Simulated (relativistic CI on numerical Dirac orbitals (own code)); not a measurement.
# Radial parameters of No77+

Computed by Dirac-Coulomb-Breit CI, separate exchange-only KLI orbitals for each configuration, a model potential for QED, unscaled Slater integrals (own radial code, finite nucleus).

Slater integrals F^k, G^k are unscaled and averaged over j, outside the closed core [Ne]; ζ comes from projecting the Hamiltonian with its Breit term on Σ l·s of the shell.

- 3s2 3p6 3d7: F^2(3d,3d) = 882620, F^4(3d,3d) = 569810, ζ(3d) = 1.0182e+06 cm⁻¹; <r>(3d) = 0.1155, <r^2>(3d) = 0.01546 (bohr units).
- 3s2 3p5 3d8: ζ(3p) = 8.8319e+06, F^2(3d,3d) = 881920, F^4(3d,3d) = 569330, F^2(3p,3d) = 772370, G^1(3p,3d) = 826220, G^3(3p,3d) = 547980, ζ(3d) = 1.0133e+06 cm⁻¹; <r>(3p) = 0.1256, <r^2>(3p) = 0.01848, <r>(3d) = 0.1156, <r^2>(3d) = 0.01548 (bohr units).
- 3s2 3p4 3d9: F^2(3p,3p) = 756960, ζ(3p) = 8.8317e+06, F^2(3p,3d) = 772060, G^1(3p,3d) = 826280, G^3(3p,3d) = 547910, ζ(3d) = 1.0084e+06 cm⁻¹; <r>(3p) = 0.1256, <r^2>(3p) = 0.01849, <r>(3d) = 0.1156, <r^2>(3d) = 0.0155 (bohr units).

(1) Give the Racah parameters of the d shell in 3s2 3p6 3d7.

Averages of the first 10 configurations, taken without configuration mixing, which lowers the lowest level and can move excited configurations by several eV; other configurations of the list can lie among them:

```csv
Configuration,Parity,States,Average energy above the lowest level (eV)
3s2 3p6 3d7,even,120,397.4
3s2 3p5 3d8,odd,270,1687.0
3s2 3p4 3d9,even,150,2989.1
3s 3p6 3d8,even,90,3185.5
3p6 3d9,even,10,5990.6
3s 3p5 3d9,odd,120,4472.4
3s2 3p6 3d6 4s,even,420,4094.5
3s2 3p6 3d6 4p,odd,1260,4667.0
3s2 3p4 3d8 4s,even,1350,6660.0
3s2 3p6 3d6 4d,even,2100,5166.2
```

Results:

(1) B = F²/49 − 5F⁴/441 = 11552 cm⁻¹ and C = 35F⁴/441 = 45223 cm⁻¹.

Cost: the calculation behind this took 1.8 s of wall time on one thread (processor not recorded).
